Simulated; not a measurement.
Reactions of CH5BBrNSi (`B[SiH](Br)N=C`).

Gas-phase electronic energies from the program, PBE0-D4/def2-TZVP geometries. CCSD(T)/CBS adds triple-zeta CCSD(T) − MP2 to the extrapolated MP2 energy (def2 sets, frozen cores). For Br, Ge outer-core shells are correlated without core-valence functions, which leaves a few kJ/mol of doubt a bond. Scalar relativity is left out up to krypton. One conformer a species, not always the lowest. Close contacts that the SMILES don't draw, and that count in the energies: Br···B 2.40 Å in `B[SiH](Br)N=C`.

Task: Order these by ΔE at CCSD(T)/CBS, lowest first. (Best estimate.)
A. `B[SiH](Br)N=C` + `C=C(F)[SiH3]` → `B/C=C(\F)[SiH3]` + `C=N[SiH2]Br`
B. `B[SiH](Br)N=C` + `C[NH][GeH3]` → `B[N](C)[GeH3]` + `C=N[SiH2]Br`
C. `B[SiH](Br)N=C` + `OC(O)O` → `BOC(O)O` + `C=N[SiH2]Br`

Result: B (-1.74 eV), C (-1.53 eV), A (-0.38 eV).

Largest T1 diagnostic: 0.013, for `BOC(O)O`.

Wall-clock times of runs on species here: PBE0-D4/def2-TZVP vibrational analysis (6 runs), 61 s to 2.8 min each. They ran on 2 to 4 threads of AMD EPYC 7R13 or Arm Neoverse V2 (where recorded), plus one NVIDIA H100 GPU for one of the runs. Some shared hosts and GPUs; development build.
